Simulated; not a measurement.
`OC[Si]1(Cl)CS1` + `NCN` → `NCNCO` + `Cl[SiH]1CS1`  (substitution at a C–Si bond)

Program: an electronic-structure code. Geometries: PBE0-D4/def2-TZVP. ΔE: electronic, gas phase. CCSD(T)/CBS adds triple-zeta CCSD(T) − MP2 to the extrapolated MP2 energy (def2 sets, frozen cores). DFT in def2-TZVPP. B3LYP here is the variant with VWN-RPA as its local correlation; programs differ in this. Each species was taken in one conformer, which may not be the lowest.

| level | ΔE (kJ/mol) | difference from CCSD(T)/CBS |
| --- | --- | --- |
| PBE-D4 | 29.7 | 4.5 |
| r2SCAN-D4 | 27.0 | 1.8 |
| PBE0-D4 | 27.8 | 2.6 |
| B3LYP-D4 | 26.3 | 1.1 |
| ωB97X-V | 21.6 | -3.6 |
| ωB97M-V | 26.0 | 0.8 |
| B2PLYP | 23.2 | -2.0 |
| PBE | 27.6 | 2.4 |
| r2SCAN | 26.4 | 1.2 |
| PBE0 | 25.6 | 0.4 |
| B3LYP | 22.7 | -2.5 |
| CCSD/def2-TZVPP | 21.3 | -3.9 |
| CCSD(T)/def2-TZVPP | 22.6 | -2.6 |
| HF/def2-QZVPP | 13.4 | -11.8 |
| MP2/def2-QZVPP | 27.0 | 1.8 |
| HF/CBS(def2) | 13.4 | -11.8 |
| CCSD(T)/CBS | 25.2 | 0 |

Largest T1 diagnostic among the species: 0.011.

The D4 term adds +3.5 kJ/mol with B3LYP and +2.1 kJ/mol with PBE0; it sums over pairs of atoms, weighted by their polarisabilities, and B3LYP, whose exchange is more repulsive, gets the larger term. In def2-TZVPP, CCSD(T) changes the Hartree–Fock value by +9.3 kJ/mol (the triples alone add +1.3 kJ/mol) and MP2 changes it by +12.3 kJ/mol.

CCSD(T)/CBS has its own doubt, a few kJ/mol and more with outer-core shells, so smaller differences from it don't rank the levels.

Wall-clock times of runs on species here (7 to 13 atoms): PBE-D4/def2-TZVPP single point (4 runs), 1.9 to 29 s each; r2SCAN-D4/def2-TZVPP single point (4 runs), 3.6 to 39 s each; PBE0-D4/def2-TZVP relaxation (4 runs), 14 s to 4.9 min each; CCSD(T)/def2-TZVPP single point (4 runs), 33 s to 9.1 min each. They ran on 2 to 4 threads of various Arm Neoverse and Intel Xeon processors. The hosts were shared, so the times are rough. The program was a development build.
